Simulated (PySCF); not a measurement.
Isomers of C8H16N2, one GFN2-xTB conformer each. Single-point energies are computed at PBE0/pcSseg-1 (PySCF, gas phase, no added dispersion term), electronic only.

Question: Rank them by PBE0/pcSseg-1 energy, lowest first (kcal/mol).
A. `[CH2:1]=[CH:2]/[C:3](=[N:4]\[NH2:5])[C:6]([CH3:7])([CH3:8])[CH2:9][CH3:10]` with C1–C2–C3–N4 45°, C3–N4–N5–H 21° and 154°, C2–C3–C6–C7 -93°, C3–C6–C9–C10 -65°
B. `[CH3:1][CH2:2][N:3]1[CH2:4][CH2:5][CH2:6][N:7]1[CH:8]1[CH2:9][CH2:10]1` with C1–C2–N3–C4 84°, C6–N7–C8–C9 94°, C2–N3–C4–C5 96°, N3–C4–C5–C6 8°, C4–C5–C6–N7 12°, C5–C6–N7–C8 93°
C. `[CH3:1][N:2]1[CH2:3][CH2:4][C:5]([C:6]([CH3:7])([CH3:8])[CH3:9])=[N:10]1` with C1–N2–C3–C4 -154°, N2–C3–C4–C5 15°, C3–C4–C5–C6 173°, C1–N2–N10–C5 151°
D. `[CH3:1][N:2]1[CH2:3][C@@H:4]([C:5]([CH3:6])([CH3:7])[CH3:8])[CH:9]=[N:10]1` with C1–N2–C3–C4 -156°, N2–C3–C4–C5 -108°, C3–C4–C9–N10 -7°, C1–N2–N10–C9 153°
E. `[CH3:1][C:2]1=[N:3][NH:4][CH2:5][C@H:6]1[C:7]([CH3:8])([CH3:9])[CH3:10]` with C2–N3–N4–C5 -11°, N3–N4–C5–C6 15°, N4–C5–C6–C7 -139°, C1–C2–C6–C5 180°

Answer: E (0.0), C (0.3), D (4.4), A (20.7), B (28.3).

As drawn, the lowest has a C=N bond, an N–H bond and a quaternary carbon, which the highest lacks; the highest has a three-membered ring, which the lowest lacks. Neighbours under 2.5 kcal/mol apart (CC1=NNC[C@H]1C(C)(C)C and CN1CCC(C(C)(C)C)=N1) can change places with a better method, another conformer or zero-point energy. GFN2-xTB itself gives, in the same order: 5.0, 0.0, 3.5, 37.5, 18.3. GFN2-xTB puts CN1CCC(C(C)(C)C)=N1 lowest instead; measured from each level's own lowest isomer, the values differ by up to 16.8 kcal/mol (C=C/C(=N\N)C(C)(C)CC: 37.5 against 20.7).

Which frontier levels, dipoles and rotational constants go with these structures?

```csv
SMILES,"HOMO (eV, PBE0/pcSseg-1)",LUMO (eV),dipole (D),"A, B, C (MHz)"
CC1=NNC[C@H]1C(C)(C)C,-5.74,0.63,2.37,"1903, 1156, 876.3"
CN1CCC(C(C)(C)C)=N1,-5.55,0.64,1.85,"2465, 875.8, 768.2"
CN1C[C@@H](C(C)(C)C)C=N1,-5.69,0.38,2.02,"2631, 895.6, 813.2"
C=C/C(=N\N)C(C)(C)CC,-6.20,-0.64,1.82,"1632, 1031, 918.0"
CCN1CCCN1C1CC1,-6.19,1.23,1.36,"1863, 1073, 803.0"
```

As an exercise, what shares would exp(−E/RT) give at 298.15 K from these electronic energies alone (no entropy, no degeneracies)?

RT = 0.592 kcal/mol: CC1=NNC[C@H]1C(C)(C)C 63.6 %, CN1CCC(C(C)(C)C)=N1 36.4 %, CN1C[C@@H](C(C)(C)C)C=N1 under 0.1 %, C=C/C(=N\N)C(C)(C)CC under 0.1 %, CCN1CCCN1C1CC1 under 0.1 %.

Timing: 5 timed runs behind this (PBE0/pcSseg-1 NMR shielding; inputs of 26 atoms) took 37 s to 2.8 min of wall time each (median 80 s), on one thread of various AMD EPYC and Arm Neoverse processors (where recorded). Some hosts were shared, so the times are rough.
